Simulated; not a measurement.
Values are calculated unless marked as measured or tabulated.
Cf, 98 electrons, occupied as [Rn] 5f10 7s2.

Level of theory: scalar-relativistic Kohn-Sham, LDA (Slater exchange, Perdew-Wang correlation), spin-polarised, spherical densities, finite nucleus; open shells are filled with parallel spins first (spin-orbit coupling, left out, can overturn this in heavy ions); Fermi nuclear charge, rms radius 5.84 fm (estimated from 0.836 A^(1/3) + 0.57 fm); hard spherical wall at 1.5 bohr (a radial shooting solver on a logarithmic mesh with Libxc functionals).

Energy parts (eV):
part                       energy
total                  -892601.68
kinetic                1090749.66
electron-nucleus      -2317107.11
Hartree                 348142.65
exchange-correlation    -14386.88

Orbitals (lengths in bohr, moments of r in powers of bohr):
orbital	occ.	eigenvalue (eV)	<r^2>	<r^4>	<1/r>
1s down	1	-135152.7	0.0002182	1.392e-07	137.9
1s up	1	-135152.7	0.0002182	1.392e-07	137.9
2s up	1	-25723.43	0.003232	0.00001845	32.55
2s down	1	-25723.38	0.003232	0.00001845	32.55
2p up	3	-20836.46	0.002994	0.00001797	26.20
2p down	3	-20836.41	0.002994	0.00001797	26.20
3s up	1	-6463.950	0.02074	0.0006502	11.92
3s down	1	-6463.193	0.02074	0.0006501	11.92
3p up	3	-5127.575	0.02283	0.0008159	10.15
3p down	3	-5126.781	0.02283	0.0008158	10.15
3d up	5	-4074.082	0.01913	0.0006364	9.347
3d down	5	-4073.434	0.01913	0.0006362	9.347
4s up	1	-1557.752	0.09498	0.01290	5.207
4s down	1	-1557.179	0.09498	0.01289	5.206
4p up	3	-1124.303	0.1132	0.01867	4.493
4p down	3	-1123.783	0.1132	0.01866	4.493
4d up	5	-725.0593	0.1234	0.02340	4.047
4d down	5	-724.4942	0.1234	0.02336	4.047
4f up	7	-314.1180	0.1202	0.02567	3.696
4f down	7	-313.3288	0.1201	0.02558	3.696
5s up	1	-229.6787	0.4118	0.2365	2.323
5s down	1	-227.5248	0.4108	0.2354	2.328
5p up	3	-99.2199	0.5303	0.3855	1.962
5p down	3	-96.6489	0.5293	0.3843	1.966
5d up	5	30.2151	0.6645	0.5865	1.675
5d down	5	33.0004	0.6639	0.5860	1.677
6s up	1	132.4221	0.9854	1.208	1.490
6s down	1	134.7434	0.9868	1.210	1.487
5f up	7	161.5820	0.8036	0.8243	1.441
5f down	3	164.4134	0.8038	0.8252	1.441
6p up	3	210.2055	0.9944	1.273	1.529
6p down	3	212.3156	0.9956	1.276	1.528
6d up	0	308.3268	0.9570	1.251	1.606
6d down	0	310.3092	0.9577	1.252	1.605
6f up	0	423.6044	0.8778	1.141	1.671
6f down	0	425.5495	0.8776	1.141	1.672
7s up	1	542.4450	0.9486	1.280	1.783
7s down	1	544.4612	0.9484	1.279	1.783
7p up	0	645.8898	0.9289	1.252	1.794
7p down	0	647.8816	0.9288	1.252	1.794

The highest occupied level is 7s down at 544.46 eV. The configuration is held as typed, so some empty levels lie below it. The pressure on the wall is 285000 GPa. Spin moment in Bohr magnetons: 4. The density falls to 0.001 e/bohr^3 at r = 1.49 bohr.

Time and hardware: the calculation behind this took 0.52 s of wall time on one thread (processor not recorded).
